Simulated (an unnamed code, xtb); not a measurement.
# C2H5AlMg: which of two structures lies lower

Structure a: `C=[CH][AlH][MgH]`, a singlet. Structure b: a singlet given by its coordinates. Both are isolated molecules in the gas phase, relaxed with B3LYP/6-31G*; the shapes shown needn't be the lowest conformers.

a (Å):

```xyz
9

C    -2.1456   -2.8923    2.1542
C    -1.4981   -1.7660    1.7997
Al    0.3540   -1.8320    1.1478
Mg    1.8497    0.3317    0.3810
H    -1.6704   -3.8715    2.0923
H    -3.1745   -2.9000    2.5217
H    -2.0634   -0.8347    1.8991
H     2.7976    1.6926   -0.1037
H     0.8973   -3.3462    1.1191
```

b (Å):

```xyz
9

C     0.3049    0.1851    0.3686
C    -0.6167    0.6838    1.2130
Al    0.0497    0.1853   -1.5736
Mg    1.7687    2.7748   -2.1414
H     1.1918   -0.2592    0.8300
H    -1.2861    0.8429   -2.1489
H     0.9999   -0.6804   -2.5196
H    -1.5354    1.1495    0.8549
H    -0.5084    0.6542    2.2991
```

Close contacts (Å): C1–C2 1.35, C1–Al3 1.96, Al3–Mg4 3.16, C1–H5 1.09, C2–H8 1.09, C2–H9 1.09, Al3–H6 1.60, Al3–H7 1.60.

Task: Estimate E(b) − E(a) at the level CCSD(T)/def2-TZVP.

Result: Calculated at CCSD(T)/def2-TZVP: E(b) − E(a) = −36.9 kJ/mol, so structure b lies lower.

How the difference moves with the method:

```csv
level,geometry,E(b) − E(a) (kJ/mol),departure from the last row (kJ/mol),"job, with rough time for the two"
B3LYP/6-31G*,B3LYP/6-31G*,−31.0,+5.9,"optimisation, 52 s"
HF/def2-TZVP,B3LYP/6-31G*,−23.4,+13.5,part of the CCSD(T) run
MP2/def2-TZVP,B3LYP/6-31G*,−36.6,+0.3,part of the CCSD(T) run
CCSD(T)/def2-TZVP,B3LYP/6-31G*,−36.9,,"single point, 92 s"
```

The levels shown agree on the order. The largest departure from CCSD(T)/def2-TZVP is that of HF/def2-TZVP, 13.5 kJ/mol. Levels run at GFN2-xTB geometries aren't shown.

With harmonic frequencies from B3LYP/6-31G* (ideal gas, rigid rotor, one conformer each, 298.15 K, 1 atm): on the last row, ΔE + ΔZPE = −33.5 kJ/mol. A mode under 50 cm⁻¹ makes harmonic enthalpies and free energies unreliable, so none is given.

The correlated steps freeze 8 core orbitals; the last core shell of Mg is correlated, in a basis made for valence electrons. Programs: unnamed code; the last row on 2 threads of Arm Neoverse V1 on a shared host.

Timing: inputs of 9 atoms, on 2 threads of Arm Neoverse V1. The machines were shared, so the times are rough. The unnamed code was a development build.
